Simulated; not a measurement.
Task: Ionisation ladder of nobelium, from No LXVII to No LXXXVIII. Each ion is in the ground configuration listed by NIST, and IE = E(next ion) - E(this ion). Method: Dirac Kohn-Sham, PBE, spin-unpolarised, spherical densities, finite nucleus; open shells fill j = l - 1/2 first; Fermi nuclear charge, rms radius 5.9 fm (estimated from 0.836 A^(1/3) + 0.57 fm); computed with a radial shooting solver on a logarithmic mesh with Libxc functionals.

species          configuration  IE, Delta-SCF (eV)  -e(HOMO) (eV)   HOMO
No LXVII                  [Kr]              4860.4         4817.7  4p3/2
No LXVIII    [Ar] 3d10 4s2 4p5                   ?         4903.2  4p3/2
No LXIX      [Ar] 3d10 4s2 4p4              5031.9         4989.0  4p3/2
No LXX       [Ar] 3d10 4s2 4p3              5117.8         5074.8  4p3/2
No LXXI      [Ar] 3d10 4s2 4p2              5775.7         5727.5  4p1/2
No LXXII     [Ar] 3d10 4s2 4p1              5872.3         5824.0  4p1/2
No LXXIII        [Ar] 3d10 4s2              6139.9         6092.8  4s1/2
No LXXIV         [Ar] 3d10 4s1              6234.6         6187.1  4s1/2
No LXXV              [Ar] 3d10              9682.7         9585.8  3d5/2
No LXXVI              [Ar] 3d9              9877.6         9779.9  3d5/2
No LXXVII             [Ar] 3d8             10073.8         9975.5  3d5/2
No LXXVIII            [Ar] 3d7             10271.5        10172.4  3d5/2
No LXXIX              [Ar] 3d6                   ?        10370.8  3d5/2
No LXXX               [Ar] 3d5             10670.9        10570.5  3d5/2
No LXXXI              [Ar] 3d4             11215.8        11110.2  3d3/2
No LXXXII             [Ar] 3d3                   ?        11321.6  3d3/2
No LXXXIII            [Ar] 3d2                   ?        11534.4  3d3/2
No LXXXIV             [Ar] 3d1             11856.0        11748.5  3d3/2
No LXXXV                  [Ar]             12447.0        12355.8  3p3/2
No LXXXVI         [Ne] 3s2 3p5             12629.5        12538.2  3p3/2
No LXXXVII        [Ne] 3s2 3p4             12812.3        12720.9  3p3/2
No LXXXVIII       [Ne] 3s2 3p3             12995.0        12903.6  3p3/2

Estimate the withheld Delta-SCF values.

Result: No LXVIII: 4946.1 eV (NIST 4930); No LXXIX: 10470.5 eV (NIST 10470); No LXXXII: 11427.9 eV (NIST 11410); No LXXXIII: 11641.3 eV (NIST 11630).

Beside tabulated values, note that spin-unpolarised runs miss the spin-polarisation part of the exchange energy of open shells.

Cost: 23 timed runs behind this took 0.05 to 0.1 s of wall time each (median 0.07 s), on one thread (processor not recorded).
